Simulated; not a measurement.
```xyz
16

C    -0.9348   -1.1496    2.4218
Al   -1.4598    0.1814    1.0934
S     0.3226    1.7178    0.7528
Al    0.1297    1.0255   -1.5138
C     1.8432    0.3255   -2.1347
S    -1.3606   -0.7760   -1.0808
H     0.0237   -1.6209    2.1828
H    -0.8393   -0.6983    3.4141
H    -1.6815   -1.9460    2.4967
H    -2.7725    1.0659    1.0952
H     1.2982    0.8460    1.0654
H    -0.7570    2.1362   -2.2107
H     2.5894    1.1223   -2.2099
H     1.7472   -0.1255   -3.1271
H     2.2477   -0.4398   -1.4650
H    -0.3961   -1.6643   -0.7802
```

Charge 0, multiplicity 1.

Task: List the CAM-B3LYP/def2-TZVPP orbital energies in eV (the Gaussian-basis code of the program). (Best estimate.)

Result: The calculation gave: Occupied: -2420.27, -2420.26, -1526.31, -1526.31, -278.01, -278.01, -218.35, -218.35, -162.93, -162.93, -162.79, -162.79, -162.79, -162.79, -114.32, -114.32, -74.99, -74.99, -74.95, -74.95, -74.83, -74.83, -22.90, -22.36, -20.69, -20.63, -14.50, -13.38, -13.20, -12.77, -12.66, -12.62, -12.55, -12.21, -10.65, -10.52, -9.69, -9.62, -9.51, -9.27. Lowest empty: 0.65, 1.01, 1.10, 1.55, 1.61, 2.16, 2.34, 2.37.
